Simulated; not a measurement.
Results of a calculation; reference values are marked as such.
Kinetic energies: the exact non-interacting value of the Kohn-Sham orbitals and orbital-free approximations, as 100 (|E| - |E exact|)/|E exact|, negative where the magnitude is too small. Species: Rf4+ [Rn] 5f14; C4+ [He]. Code: a radial shooting solver on a logarithmic mesh with Libxc functionals. Model: non-relativistic Kohn-Sham, r2SCAN, spin-polarised, spherical densities, point nucleus; meta-GGA in the generalised Kohn-Sham scheme. Every spin shell is full or empty, so the densities are truly spherical. Functionals are evaluated on that one density, not self-consistently.

functional          Rf4+      C4+
exact (hartree)  34333.5  32.3682
Thomas-Fermi       -4.22    -8.89
TF + vW           +28.19   +91.11
TF + vW/9          -0.62    +2.22
TF + vW/5          +2.26   +11.11
Perdew 92          -0.62    +2.24
LKT               +14.44   +61.86
PG1               +11.23   +54.45
DePristo-Kress     -0.19    +2.32

Cost: of two timed runs behind this, the shorter took 0.05 s of wall time and the longer 0.23 s, on one thread (processor not recorded).
